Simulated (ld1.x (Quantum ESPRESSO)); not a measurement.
# Nb ultrasoft: all-electron and pseudo phase curves

- Element: Nb (Z = 41)
- Generator: ld1.x (Quantum ESPRESSO) 7.5
- Type: ultrasoft
- Functional: LDA (PZ)
- Relativity: scalar-relativistic
- Frozen core: [Kr]
- Valence charge: 5
- Reference configuration: 4d4 5s0 5p0 (charge +1)
- Partial waves: 5s (bound, empty): rcut 2.00, rcutus 2.60 bohr; 5s channel at -0.15 Ry: rcut 2.00, rcutus 2.60 bohr; 5p (bound, empty): rcut 3.10, rcutus 4.30 bohr; 5p channel at 1.5 Ry: rcut 3.10, rcutus 4.30 bohr; 4d (bound): rcut 2.00, rcutus 2.40 bohr; 4d channel at 0.9 Ry: rcut 2.00, rcutus 2.40 bohr
- Local potential: all-electron potential smoothed inside 2.00 bohr (lloc = -2)
- Core correction: none
- Augmentation charge: PSQ, radius 2.15 bohr

The phase is arctan(r·u′/u) with u = r·R(r), unwrapped; energies in Ry, scanned from -3 to 5 Ry. A pole is an energy at which the radial function vanishes at the test radius. The pseudo phase is shifted by a multiple of π to meet the all-electron one at the reference energy, and phase errors are pseudo minus all-electron; the curves can meet again beyond the range given. Levels narrower than the energy grid can be missing from the lists of poles.

For each channel, where are the poles, and over which energies does the pseudopotential scatter like the atom?

| channel | radius (bohr) | reference energy (Ry) | poles, all-electron | poles, pseudo | unbroken range about the reference energy with phases within 0.05 rad | phase error 1 Ry above the reference energy (rad) |
| --- | --- | --- | --- | --- | --- | --- |
| s | 4.68 | -0.72 | -0.50, 1.85 | -0.50, 1.76, 4.94 | below 0.5 | -0.007 |
| p | 4.68 | -0.43 | -0.01, 2.46 | -0.02, 2.26, 3.08 | below 1.0 | -0.009 |
| d | 4.68 | -0.70 | -0.67, 0.97, 3.65 | -0.67, 0.97, 3.62 | the whole range | -0.000 |

The ghost test of this file was not conclusive. Its overlap operator is not positive definite in a basis up to 400 Ry (lowest eigenvalue s -0.19), so the file is unfit for use: the generalised eigenproblem breaks down once the basis is large enough, and its test numbers describe a broken file.

Phases in the d channel:

```tsv
E (Ry)	all-electron	pseudo
-3.00	1.440	1.440
-2.76	1.433	1.433
-2.52	1.426	1.426
-2.28	1.417	1.417
-2.04	1.406	1.406
-1.80	1.392	1.392
-1.56	1.375	1.375
-1.32	1.349	1.349
-1.08	1.306	1.306
-0.84	1.167	1.167
-0.60	-1.731	-1.731
-0.36	-1.918	-1.918
-0.12	-2.190	-2.191
0.12	-3.278	-3.278
0.36	-4.317	-4.317
0.60	-4.568	-4.568
0.84	-4.674	-4.674
1.08	-4.743	-4.743
1.32	-4.804	-4.804
1.56	-4.878	-4.878
1.80	-5.011	-5.012
2.04	-5.455	-5.462
2.28	-7.072	-7.085
2.52	-7.567	-7.571
2.76	-7.701	-7.704
3.00	-7.766	-7.768
3.24	-7.806	-7.808
3.48	-7.836	-7.838
3.72	-7.862	-7.864
3.96	-7.886	-7.889
4.20	-7.912	-7.916
4.44	-7.943	-7.949
4.68	-7.987	-7.999
4.92	-8.065	-8.095
```

The run behind this needed 1.5 s of wall time on one thread (processor not recorded).
